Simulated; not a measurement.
Ionisation ladder of rhenium, from Re I to Re VI. Each ion is in the ground configuration listed by NIST, and IE = E(next ion) - E(this ion). Calculated with a radial shooting solver on a logarithmic mesh with Libxc functionals: Dirac Kohn-Sham, PBE, spin-unpolarised, spherical densities, finite nucleus; open shells fill j = l - 1/2 first; Fermi nuclear charge, rms radius 5.3698 fm.

| species | configuration | IE, Delta-SCF (eV) | -e(HOMO) (eV) | HOMO | IE, NIST (eV) | kind | error (eV) |
|---|---|---|---|---|---|---|---|
| Re I | [Xe] 4f14 5d5 6s2 | 9.157 | 4.808 | 5d5/2 | 7.834 | exp. | +1.323 |
| Re II | [Xe] 4f14 5d5 6s1 | 16.209 | 12.342 | 5d5/2 | 16.6 | semi-emp. | -0.391 |
| Re III | [Xe] 4f14 5d5 | 26.426 | 20.774 | 5d5/2 | 27 | theory | -0.574 |
| Re IV | [Xe] 4f14 5d4 | 39.759 | 33.387 | 5d3/2 | 39 | theory | +0.659 |
| Re V | [Xe] 4f14 5d3 | 53.166 | 46.304 | 5d3/2 | 52 | theory | +1.266 |
| Re VI | [Xe] 4f14 5d2 | 67.455 | 60.175 | 5d3/2 | 67 | theory | +0.455 |

Reference values: NIST Atomic Spectra Database (exp. = measured, semi-emp. = semi-empirical, theory = theoretical value adopted there). Errors are taken from the NIST values before rounding. The ionisation energy per charge of the ion left behind rises most, in proportion, at Re IV ([Xe] 4f14 5d4), from 8.809 to 9.940 eV. Spin polarisation and multiplet splitting are left out, so open shells lie too high by an amount that depends on their filling.

Beside tabulated values, note that spin-unpolarised runs miss the spin-polarisation part of the exchange energy of open shells.

Run times: 7 timed runs behind this needed 0.17 to 3.6 s of wall time each (median 0.18 s), on one thread (processor not recorded).
